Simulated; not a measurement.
Reactions of C2H8GeS, SMILES `C[S][GeH2][CH3]`.

Calculated with an electronic-structure code (gas phase, PBE0-D4/def2-TZVP geometries, no zero-point term in ΔE). CCSD(T)/CBS is the MP2 limit (def2-TZVPP, def2-QZVPP) plus CCSD(T) − MP2 in def2-TZVPP, frozen cores. This one scheme is used for every species. No spin–orbit coupling; open shells (•) take unrestricted orbitals. def2 core potentials past Kr. For Ge, I outer-core shells are correlated without core-valence functions, which leaves a few kJ/mol of doubt a bond. Scalar relativity is left out up to krypton. One conformer a species, not always the lowest.

Task: Order these by ΔE at CCSD(T)/CBS, lowest first. (Estimate.)
A. `C[S][GeH2][CH3]` → CH₄ + `C[S][GeH]`
B. `C[S][GeH2][CH3]` + HI → `[CH3][GeH2][I]` + CH₃SH
C. `C[S][GeH2][CH3]` → `[CH3]`• + `C[S][GeH2]`•
D. `C[S][GeH2][CH3]` + `S[SiH2]BCl` → `CS[SiH2]BCl` + `[CH3][GeH2][SH]`
E. `C[S][GeH2][CH3]` → `[CH3][GeH]` + CH₃SH
F. `C[S][GeH2][CH3]` + HCl → `C[S][GeH2][Cl]` + CH₄
G. `C[S][GeH2][CH3]` + HCl → `[CH3][GeH2][Cl]` + CH₃SH
H. `C[S][GeH2][CH3]` → `CSC` + `[GeH2]`

Result: F (-91.7 kJ/mol), B (-43.7 kJ/mol), G (-29.4 kJ/mol), D (0.0 kJ/mol), A (+69.4 kJ/mol), E (+213.5 kJ/mol), H (+252.3 kJ/mol), C (+348.8 kJ/mol).

Largest T1 diagnostic: 0.015, for `C[S][GeH]`.

Wall times of runs on species here (2 to 12 atoms): PBE0-D4/def2-TZVPP single point (17 runs), 0.2 to 4.1 s each; PBE0-D4/def2-TZVP vibrational analysis (16 runs), 1.5 s to 2.1 min each. They ran on 2 to 4 threads of various AMD EPYC, Arm Neoverse and Intel Xeon processors (where recorded). Some hosts were shared with other jobs. The program was a development build.
